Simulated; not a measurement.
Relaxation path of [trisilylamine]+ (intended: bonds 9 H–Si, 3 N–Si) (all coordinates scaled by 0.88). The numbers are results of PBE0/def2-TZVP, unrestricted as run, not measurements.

```xyz
13

Si     0.2556     1.4521     0.4097
N      0.0241     0.0316    -0.1248
Si    -1.4100    -0.4476    -0.3916
Si     1.1579    -0.9999    -0.0363
H     -0.5909     2.2256    -0.1719
H      0.0878     1.4948     1.6885
H      1.4618     1.7840     0.1123
H     -2.0637     0.5460    -0.8804
H     -1.3425    -1.4142    -1.2368
H     -1.9696    -0.8517     0.6986
H      1.2022    -1.5342     1.1375
H      0.9280    -1.9025    -0.9228
H      2.2594    -0.3840    -0.2820
```
Charge +1, spin multiplicity 2.

Energy above the end point at the optimiser's evaluations (trial steps that it rejected included):

| evaluation | kcal/mol |
|---|---|
| 1 | 190.73 |
| 3 | 9.99 |
| 4 | 2.96 |
| 6 | 2.15 |
| 8 | 1.93 |
| 10 | 2.10 |
| 11 | 1.85 |
| 13 | 1.66 |
| 15 | 0.48 |
| 17 | 0.06 |
| 18 | 0.01 |
| 20 | 0.00 |

Distances along the way (Å):

| evaluation | Si1–N2 | N2–Si4 | N2–Si3 |
|---|---|---|---|
| 1 | 1.54 | 1.54 | 1.54 |
| 4 | 1.79 | 1.79 | 1.79 |
| 8 | 1.82 | 1.82 | 1.82 |
| 12 | 1.82 | 1.82 | 1.82 |
| 16 | 1.81 | 1.81 | 1.81 |
| 20 | 1.81 | 1.81 | 1.81 |

Outcome: the intended bonds are there; minimum (C3h). Another start of this set ends 9.50 kcal/mol lower at this level (bonds 3 H–N, 6 H–Si, 1 N–Si, 2 Si–Si; Cs). <S²> = 0.76.
